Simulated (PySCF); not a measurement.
**Radial density of Rf⁸³⁺ (rutherfordium, charge +83)**

B97-3, [Ar] 3d3, high-spin 4F determinant. All numbers are calculated (PySCF 2.14, no relativity, point nucleus, in an uncontracted even-tempered set (16 s from 31 bohr⁻², ratio 2.5; 10 p from 40 bohr⁻², ratio 2.5; 7 d from 40 bohr⁻², ratio 2.5; 4 f from 140 bohr⁻², ratio 2.7; 3 g from 220 bohr⁻², ratio 2.7)).

```json
{"r (bohr)": "0.000238", "4πr²ρ (e/bohr)": "0.5523", "4πr²(ρα − ρβ)": "0.0000"}
{"r (bohr)": "0.000401", "4πr²ρ (e/bohr)": "1.510", "4πr²(ρα − ρβ)": "0.0000"}
{"r (bohr)": "0.000675", "4πr²ρ (e/bohr)": "4.037", "4πr²(ρα − ρβ)": "-0.0001"}
{"r (bohr)": "0.00113", "4πr²ρ (e/bohr)": "10.38", "4πr²(ρα − ρβ)": "-0.0003"}
{"r (bohr)": "0.00191", "4πr²ρ (e/bohr)": "25.00", "4πr²(ρα − ρβ)": "-0.0006"}
{"r (bohr)": "0.00321", "4πr²ρ (e/bohr)": "54.01", "4πr²(ρα − ρβ)": "-0.0013"}
{"r (bohr)": "0.00540", "4πr²ρ (e/bohr)": "97.38", "4πr²(ρα − ρβ)": "-0.0020"}
{"r (bohr)": "0.00908", "4πr²ρ (e/bohr)": "132.1", "4πr²(ρα − ρβ)": "0.0025"}
{"r (bohr)": "0.0153", "4πr²ρ (e/bohr)": "128.2", "4πr²(ρα − ρβ)": "0.0798"}
{"r (bohr)": "0.0257", "4πr²ρ (e/bohr)": "138.4", "4πr²(ρα − ρβ)": "0.9402"}
{"r (bohr)": "0.0432", "4πr²ρ (e/bohr)": "176.1", "4πr²(ρα − ρβ)": "6.8306"}
{"r (bohr)": "0.0727", "4πr²ρ (e/bohr)": "103.7", "4πr²(ρα − ρβ)": "23.7029"}
{"r (bohr)": "0.122", "4πr²ρ (e/bohr)": "104.8", "4πr²(ρα − ρβ)": "24.4966"}
{"r (bohr)": "0.206", "4πr²ρ (e/bohr)": "23.30", "4πr²(ρα − ρβ)": "3.3611"}
{"r (bohr)": "0.346", "4πr²ρ (e/bohr)": "0.2305", "4πr²(ρα − ρβ)": "0.0285"}
```

A non-relativistic calculation at this Z misses sizeable relativistic shifts. Spin-orbit coupling is strong in this species (close to jj coupling), so the high-spin LS determinant is a model state, not a physical level.

(1) Where is the radial spin density 4πr²(ρα − ρβ) most negative, and why is it negative at all?

## Answers

(1) Around r = 0.00540 bohr, down to -0.0020 e/bohr: exchange with the open shell polarises the paired shells in an unrestricted calculation.
